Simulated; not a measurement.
`[CH3][AlH][BH]O` + `BO[CH2][AlH2]` → `B[O][AlH][CH3]` + `OB[CH2][AlH2]`  (redistribution)

Gas-phase electronic energies from the program, PBE0-D4/def2-TZVP geometries. CBS: MP2 limit from def2 TZ/QZ plus the TZ coupled-cluster correction, frozen cores. One conformer a species, not always the lowest.

| species | CCSD(T)/def2-SVP energy (Eh) |
| --- | --- |
| `[CH3][AlH][BH]O` | -383.19919 |
| `BO[CH2][AlH2]` | -383.17849 |
| `B[O][AlH][CH3]` | -383.27207 |
| `OB[CH2][AlH2]` | -383.23047 |

(1) Work out ΔE.

Largest T1 diagnostic among the species: 0.014.

Answers

(1) ΔE = (-383.27207) + (-383.23047) − (-383.19919) − (-383.17849) = -0.12486 Eh = -327.8 kJ/mol. CCSD(T)/CBS gives -335.3 kJ/mol.

Leaving LDA and LC-ωPBE aside and taking each functional with its dispersion term where it has one, the values, not all of them listed here, spread over 36.3 kJ/mol, from B97M-V to revPBE-D4. LDA lies −7.9 kJ/mol from PBE without D4. From BLYP to BHLYP (50 % exact exchange), in def2-TZVPP and without D4, ΔE moves by −21.3 kJ/mol.

Wall times of runs on species here (10 atoms): revPBE-D4/def2-TZVPP single point (4 runs), 2.5 to 2.9 s each; PBE0-D4/def2-TZVP vibrational analysis (4 runs), 2.2 to 2.6 min each. They ran on 2 threads of Arm Neoverse V1 or Intel Xeon Platinum 8259CL. The hosts were shared, so the times are rough. The program was a development build.
